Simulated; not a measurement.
`N[SiH2][CH2][GeH3]` and `CC[SiH2]N` differ in one atom or group.

PBE0-D4/def2-TZVP geometries, multiplicity 1. Each molecule was computed in one conformer, which needn't be the lowest.

Scalar relativity is left out up to krypton.

```json
{"property": "LUMO energy (PBE0/def2-TZVPP) / eV", "`N[SiH2][CH2][GeH3]`": "0.39"}
{"property": "HOMO energy (B3LYP/def2-TZVPP) / eV", "`N[SiH2][CH2][GeH3]`": "-7.07"}
{"property": "size of the dipole moment (B3LYP/def2-TZVPP) / D", "`N[SiH2][CH2][GeH3]`": "1.04"}
{"property": "HOMO energy (ωB97M-V/def2-TZVPP) / eV", "`N[SiH2][CH2][GeH3]`": "-9.64"}
{"property": "HOMO–LUMO gap (PBE0/def2-TZVPP) / eV", "`N[SiH2][CH2][GeH3]`": "7.69"}
{"property": "LUMO energy (PBE/def2-TZVPP) / eV", "`N[SiH2][CH2][GeH3]`": "-0.43"}
```

Q: Give the same properties after the change, and the shifts. (Estimate.)

A: the program gave:
```
                                        property  `CC[SiH2]N`  shift
              LUMO energy (PBE0/def2-TZVPP) / eV         0.66   0.27
             HOMO energy (B3LYP/def2-TZVPP) / eV        -6.99   0.08
size of the dipole moment (B3LYP/def2-TZVPP) / D         1.02  -0.02
           HOMO energy (ωB97M-V/def2-TZVPP) / eV        -9.56   0.08
            HOMO–LUMO gap (PBE0/def2-TZVPP) / eV         7.87   0.18
               LUMO energy (PBE/def2-TZVPP) / eV        -0.17   0.26
```

With PBE0 the HOMO rises by 0.09 eV and the LUMO rises by 0.27 eV, so the gap widens by about 0.18 eV. PBE moves the HOMO by 0.10 eV and ωB97M-V by 0.08 eV. Dipoles are sizes alone; their direction can turn.

B3LYP here is the variant with VWN-RPA as its local correlation; programs differ in this.

Positive LUMOs are unbound, so they and the gaps depend on the basis.

Wall-clock times of runs on species here (13 atoms): PBE0-D4/def2-TZVPP single point (2 runs), 2.7 to 3.4 s each; B97M-V/def2-TZVPP single point, 8.5 s; wB97M-V/def2-TZVPP single point (2 runs), 11 to 13 s each; PBE0-D4/def2-TZVP relaxation (2 runs), 25 to 55 s each; PBE0-D4/def2-TZVP vibrational analysis, 2.2 min. They ran on 4 threads of Arm Neoverse V1 or Arm Neoverse V2. The hosts were shared with other jobs. The program was a development build.
